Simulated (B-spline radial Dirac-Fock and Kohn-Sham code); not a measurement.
# Characteristic X-ray lines: Cf²⁺

System: californium as Cf²⁺, 1s2 2s2 2p6 3s2 3p6 3d10 4s2 4p6 4d10 4f14 5s2 5p6 5d10 5f10 6s2 6p6, inside a Watson sphere of charge -2 and radius 2 Å (a model of the Madelung potential; inside it an electron's potential energy is raised by 14.4 eV).

Calculated with a B-spline atomic structure program, using multi-electron Dirac-Fock with separately optimised hole states, Breit and Lamb-shift corrections added in first order. A line energy is the difference of two single-hole energies; the list is a selection of electric-dipole transitions between resolved j subshells. Correlation energy is missing from these numbers.

```tsv
line	energy (keV)	wavelength (Å)
K-N3	133.639	0.092776
K-N2	133.306	0.093008
K-M3	129.809	0.095513
K-M2	128.581	0.096425
K-L3	115.030	0.10778
K-L2	109.828	0.11289
L1-O3	25.760	0.48130
L2-O4	24.967	0.49660
L1-N3	24.723	0.50150
L1-N2	24.390	0.50835
L2-N4	24.112	0.51420
L2-N1	23.287	0.53242
L1-M3	20.894	0.59341
L2-M4	20.622	0.60123
L3-O5	19.777	0.62691
L1-M2	19.665	0.63047
L3-O1	19.484	0.63634
L3-N5	18.970	0.65360
L3-N4	18.910	0.65566
L2-M1	18.339	0.67605
L3-N1	18.085	0.68557
L3-M5	15.656	0.79190
L3-M4	15.420	0.80407
L3-M1	13.137	0.94376
M3-N5	4.1899	2.9591
M4-N6	3.9479	3.1405
M5-N7	3.7269	3.3267
M5-N6	3.7111	3.3409
M5-N3	2.9524	4.1995
M4-N2	2.8561	4.3410
```
